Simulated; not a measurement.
Values are calculated unless marked as measured or tabulated.
Ionisation ladder of radon, from Rn66+ to Rn85+. Each ion is in the ground configuration listed by NIST, and IE = E(next ion) - E(this ion), with E = 0 for the bare nucleus. Code: a radial shooting solver on a logarithmic mesh with Libxc functionals. Model: Dirac Kohn-Sham, PBE, spin-unpolarised, spherical densities, finite nucleus; open shells fill j = l - 1/2 first; Fermi nuclear charge, rms radius 5.6915 fm.

species,configuration,E (hartree),"IE, Delta-SCF (eV)",-e(HOMO) (eV),HOMO,<r> HOMO (bohr),"IE, NIST (eV)",kind,error (eV)
Rn66+,[Ar] 3d2,-18825.3418,7631.2,7545.3,3d3/2,0.136,7630,theory,+1.2
Rn67+,[Ar] 3d1,-18544.9008,7803.9,7717.3,3d3/2,0.135,7800,theory,+3.9
Rn68+,[Ar],-18258.1146,8277.4,8203.4,3p3/2,0.157,8260,theory,+17.4
Rn69+,[Ne] 3s2 3p5,-17953.9270,8425.7,8351.5,3p3/2,0.156,8410,theory,+15.7
Rn70+,[Ne] 3s2 3p4,-17644.2892,8574.3,8499.9,3p3/2,0.156,8570,theory,+4.3
Rn71+,[Ne] 3s2 3p3,-17329.1891,8723.1,8648.7,3p3/2,0.155,8710,theory,+13.1
Rn72+,[Ne] 3s2 3p2,-17008.6212,9642.1,9560.1,3p1/2,0.141,9610,theory,+32.1
Rn73+,[Ne] 3s2 3p1,-16654.2801,9805.9,9724.1,3p1/2,0.140,9780,theory,+25.9
Rn74+,[Ne] 3s2,-16293.9186,10162.6,10087.6,3s1/2,0.150,10120,theory,+42.6
Rn75+,[Ne] 3s1,-15920.4514,10312.8,10237.5,3s1/2,0.149,10290,theory,+22.8
Rn76+,[Ne],-15541.4614,21819,21620,2p3/2,0.0592,21770,theory,+48.7
Rn77+,[He] 2s2 2p5,-14739.6382,22217,22017,2p3/2,0.0589,22160,theory,+56.6
Rn78+,[He] 2s2 2p4,-13923.1944,22616,22416,2p3/2,0.0586,22600,theory,+15.9
Rn79+,[He] 2s2 2p3,-13092.0769,23016,22816,2p3/2,0.0583,22990,theory,+26.1
Rn80+,[He] 2s2 2p2,-12246.2523,26427,26189,2p1/2,0.0492,26310,theory,+116.8
Rn81+,[He] 2s2 2p1,-11275.0842,26902,26664,2p1/2,0.0489,26830,theory,+71.8
Rn82+,[He] 2s2,-10286.4597,27592,27406,2s1/2,0.0601,27490,theory,+102.1
Rn83+,[He] 2s1,-9272.4697,27956,27776,2s1/2,0.0599,27903.1,theory,+52.5
Rn84+,[He],-8245.1206,111454,110676,1s1/2,0.0150,110846.3,theory,+608.1
Rn85+,1s1,-4149.2469,112907,112220,1s1/2,0.0149,112842,theory,+64.6

Reference values: NIST Atomic Spectra Database (exp. = measured, semi-emp. = semi-empirical, theory = theoretical value adopted there). Errors are taken from the NIST values before rounding. The ionisation energy per charge of the ion left behind rises most, in proportion, at Rn84+ ([He]), from 332.80 to 1311.2 eV. Spin polarisation and multiplet splitting are left out, so open shells lie too high by an amount that depends on their filling.

Beside tabulated values, note that spin-unpolarised runs miss the spin-polarisation part of the exchange energy of open shells.

Cost: 20 timed runs behind this took 0.02 to 0.06 s of wall time each (median 0.04 s), on one thread (processor not recorded).
